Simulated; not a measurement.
Consider the atomization: `C1[O][GeH2][SiH2]1` → C• + Ge• + 6 H• + O• + Si•.

Calculated with an electronic-structure code (gas phase, PBE0-D4/def2-TZVP geometries, no zero-point term in ΔE). CCSD(T)/CBS is the MP2 limit (def2-TZVPP, def2-QZVPP) plus CCSD(T) − MP2 in def2-TZVPP, frozen cores. This one scheme is used for every species, atoms too. For atomizations the MP2-based limit and the directly extrapolated one differ by several kJ/mol either way, and by 10 to 25 for some Ge, Se and Sn compounds, so smaller differences from it don't rank the levels. Functionals use def2-TZVPP. No spin–orbit coupling; open shells (•) take unrestricted orbitals. Spin–orbit coupling would lower the free atoms: a little for C, O, Si; clearly for Ge. Bonds to Ge are less sure, by a few kJ/mol each and by 10 to 20 or more in all where they break to atoms, as the def2 sets lack core-valence functions. Scalar relativity is left out up to krypton.

| level | ΔE (kJ/mol) |
| --- | --- |
| PBE-QIDH | 3214.9 |
| HF/def2-SVP | 2301.6 |
| MP2/def2-SVP | 3045.0 |
| CCSD/def2-SVP | 2994.2 |

Task: What does CCSD(T)/CBS give? (Best estimate.)

Result: Computed: +3254.6 kJ/mol. The listed levels differ from it by -39.7, -953.0, -209.6, -260.4 kJ/mol.

Largest T1 diagnostic among the species: 0.013.

Leaving LDA and LC-ωPBE aside and taking each functional with its dispersion term where it has one, the values, not all of them listed here, spread over 129.8 kJ/mol, from BHLYP-D4 to PBE-D4. LDA lies +461.9 kJ/mol from PBE without D4, its usual overbinding. The D4 term adds +35.1 kJ/mol with B3LYP and +18.2 kJ/mol with PBE0; it sums over pairs of atoms, weighted by their polarisabilities, and B3LYP, whose exchange is more repulsive, gets the larger term. At CCSD(T), def2-SVP lies −225.3 kJ/mol from the extrapolated value and def2-TZVPP −81.8 kJ/mol: correlation converges slowly with the basis, and small sets miss more of it in the bonded molecule than in its fragments.

B3LYP here is the variant with VWN-RPA as its local correlation; programs differ in this.

Wall times of runs on species here (10 atoms): PBE-D4/def2-TZVPP single point, 1.3 s; PBE0-D4/def2-TZVPP single point, 1.6 s; BHLYP-D4/def2-TZVPP single point, 1.8 s; PBE0-D4/def2-TZVP relaxation, 12 s; MP2/def2-QZVPP single point, 13 s; PBE0-D4/def2-TZVP vibrational analysis, 73 s. They ran on 4 threads of Intel Xeon 6975P-C. The hosts were shared, and the program was a development build.
